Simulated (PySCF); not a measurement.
Predicted microwave data (PySCF, PBE0-D3(BJ)/def2-SVP geometry optimisation, gas phase) for one isomer of C4H5F3:

- Rotational constants: A = 5026, B = 1647, C = 1624 MHz
- Dipole components: |μa| = 1.77 D, |μb| = 0.27 D, |μc| = 1.05 D
- Inertial defect: -96.37 u·Å²
- κ: -0.99

**Question.** Which structure is it? (One computed conformer of each.)
A. `C1CC1C(F)(F)F`
B. `[F:1]/[CH:2]=[CH:3]/[CH2:4][CH:5]([F:6])[F:7]` with C2–C3–C4–C5 -120°, C3–C4–C5–F6 -60°
C. `[CH2:1]=[CH:2][CH2:3][C:4]([F:5])([F:6])[F:7]` with C1–C2–C3–C4 128°

**Answer.** C. It is C=CCC(F)(F)F, a near-prolate asymmetric top, point group C1. The candidates at the same level (rigid rotor, commonest isotopes):

```tsv
SMILES	A (MHz)	B (MHz)	C (MHz)	μa (D)	μb (D)	μc (D)	Δ (u·Å²)	point group	rotor
F/C=C/CC(F)F	5550	1220	1178	0.62	0.42	2.64	-76.19	C1	near-prolate asymmetric top
FC(F)(F)C1CC1	4466	2155	2029	2.21	0.00	0.70	-98.63	Cs	asymmetric top
C=CCC(F)(F)F	5026	1647	1624	1.77	0.27	1.05	-96.37	C1	near-prolate asymmetric top
```

`F/C=C/CC(F)F` has C 27 % too low; `FC(F)(F)C1CC1` has B 31 % too high. No structure here is proved a minimum.

Run times: 3 timed runs behind this (PBE0-D3(BJ)/def2-SVP geometry optimisation; inputs of 12 atoms) needed 35 to 66 s of wall time each, on one thread of Arm Neoverse V2 (where recorded). Some hosts were shared with other jobs.
